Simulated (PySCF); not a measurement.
# Computed properties of CClF2NOSi, SMILES O=C=N[Si](F)(F)Cl

Si(Cl)(F)2(NCO) (CClF₂NOSi), SMILES F[Si](F)(N=C=O)Cl. Geometry: B3LYP-D3(BJ)/def2-SVP. Other conformers were not sampled. All values are computed for the isolated molecule unless a solvent is named; none is compared with measurement here.

**Structure.** The optimised structure has Cs symmetry. All 15 harmonic modes at B3LYP-D3(BJ)/def2-SVP (PySCF) are real, so it is a minimum. With heavy atoms numbered as in [O:1]=[C:2]=[N:3][Si:4]([F:5])([F:6])[Cl:7], the shortest bond between them is O1–C2 at 1.165 Å and the longest Si4–Cl7 at 2.030 Å.

**Vibrations.** The strongest infrared lines (harmonic, unscaled, degenerate partners summed) lie at 2466 cm⁻¹ (1505 km/mol, C 70 %, N 18 %, O 12 %), 698 cm⁻¹ (367 km/mol, Si 68 %, O 14 %, Cl 9 %), 917 cm⁻¹ (222 km/mol, F 55 %, Si 43 %). The softest mode is at 43 cm⁻¹ and the zero-point energy is 14.1 kcal/mol.

**Electronic structure.** PBE0/def2-TZVP (PySCF) places the frontier levels at -9.65 and -0.23 eV, a gap of 9.42 eV, and gives a dipole moment of 0.59 D and a mean polarisability of 51.3 bohr³. PBE/def2-TZVP (PySCF) at the same geometry gives -8.18 and -1.24 eV, so its gap is 2.48 eV narrower. An orbital gap is neither the optical nor the fundamental gap.

**Excitations.** TDDFT-ωB97X/def2-SVPD (PySCF) has S1 at 7.42 eV (167 nm, f = 0.000, dark); the most intense of the 10 singlets computed lies at 10.09 eV (f = 1.02). T1 (TDA) is at 6.77 eV. TDDFT-PBE/def2-SVPD (PySCF) puts S1 at 6.98 eV. No vertical singlet excitation falls in the visible range (under 3.1 eV).

**NMR.** GIAO shifts at B3LYP/pcSseg-1 (PySCF) (non-relativistic, atoms alike by connectivity averaged): ¹³C at 124.8 ppm against TMS; ²⁹Si at -83.4 ppm against TMS; ¹⁹F at -133.7 ppm against CFCl3. Without spin–orbit terms, shifts of atoms bonded to Cl or Br come out too high.
